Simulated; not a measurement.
All-electron atom: Ac+ in [Rn] 7s2.

Calculated with a radial shooting solver on a logarithmic mesh with Libxc functionals: Dirac Kohn-Sham, PBEsol, spin-unpolarised, spherical densities, finite nucleus; Fermi nuclear charge, rms radius 5.6697 fm.

Energy parts (eV):
part                       energy
total                  -701150.36
kinetic                 843296.69
electron-nucleus      -1795322.57
Hartree                 262946.76
exchange-correlation    -12071.24

Orbitals (lengths in bohr, moments of r in powers of bohr):
1s1/2: occ. 2; eigenvalue (eV) -106729.4; <r^4> 2.339e-07; small-component weight 1.18e-01
2s1/2: occ. 2; eigenvalue (eV) -19690.32; <r^4> 0.00003226; small-component weight 2.76e-02
2p1/2: occ. 2; eigenvalue (eV) -18983.50; <r^4> 0.00001860; small-component weight 2.77e-02
2p3/2: occ. 4; eigenvalue (eV) -15735.73; <r^4> 0.00003336; small-component weight 2.38e-02
3s1/2: occ. 2; eigenvalue (eV) -4914.381; <r^4> 0.001151; small-component weight 9.42e-03
3p1/2: occ. 2; eigenvalue (eV) -4589.634; <r^4> 0.0009808; small-component weight 9.38e-03
3p3/2: occ. 4; eigenvalue (eV) -3848.143; <r^4> 0.001503; small-component weight 8.21e-03
3d3/2: occ. 4; eigenvalue (eV) -3321.095; <r^4> 0.0009606; small-component weight 8.10e-03
3d5/2: occ. 6; eigenvalue (eV) -3168.038; <r^4> 0.001087; small-component weight 7.81e-03
4s1/2: occ. 2; eigenvalue (eV) -1225.640; <r^4> 0.02387; small-component weight 3.37e-03
4p1/2: occ. 2; eigenvalue (eV) -1080.234; <r^4> 0.02451; small-component weight 3.27e-03
4p3/2: occ. 4; eigenvalue (eV) -890.1975; <r^4> 0.03636; small-component weight 2.82e-03
4d3/2: occ. 4; eigenvalue (eV) -655.0250; <r^4> 0.03913; small-component weight 2.61e-03
4d5/2: occ. 6; eigenvalue (eV) -619.7824; <r^4> 0.04374; small-component weight 2.50e-03
4f5/2: occ. 6; eigenvalue (eV) -311.5047; <r^4> 0.05060; small-component weight 2.16e-03
4f7/2: occ. 8; eigenvalue (eV) -302.6278; <r^4> 0.05348; small-component weight 2.11e-03
5s1/2: occ. 2; eigenvalue (eV) -268.3498; <r^4> 0.4606; small-component weight 1.04e-03
5p1/2: occ. 2; eigenvalue (eV) -213.4756; <r^4> 0.5670; small-component weight 9.47e-04
5p3/2: occ. 4; eigenvalue (eV) -170.7451; <r^4> 0.8531; small-component weight 7.97e-04
5d3/2: occ. 4; eigenvalue (eV) -90.4985; <r^4> 1.579; small-component weight 6.11e-04
5d5/2: occ. 6; eigenvalue (eV) -84.3152; <r^4> 1.790; small-component weight 5.79e-04
6s1/2: occ. 2; eigenvalue (eV) -47.4195; <r^4> 11.69; small-component weight 2.44e-04
6p1/2: occ. 2; eigenvalue (eV) -32.1090; <r^4> 19.48; small-component weight 1.93e-04
6p3/2: occ. 4; eigenvalue (eV) -25.2526; <r^4> 31.78; small-component weight 1.52e-04
7s1/2: occ. 2; eigenvalue (eV) -9.2982; <r^4> 424.7; small-component weight 4.19e-05

The highest occupied level is 7s1/2 at -9.298 eV. For comparison, the ionisation energy in NIST's Atomic Spectra Database is 11.75 eV (semi-empirical). In exact Kohn-Sham theory the highest level is minus the ionisation energy, but local and semilocal functionals leave it too shallow, through self-interaction and a potential that decays too fast; potentials with the right tail come closer. The electron density at the nucleus is 4.84e+06 e/bohr^3. Summed over all electrons, <r^2> = 87.48 bohr^2, which gives a Langevin (diamagnetic) susceptibility term of -69.3 x 10^-6 cm^3/mol.

Run on one thread of a shared host, so times are rough (Arm Neoverse N1): 0.24 s of CPU time, 0.24 s wall, 15 iterations on 2398 mesh points.
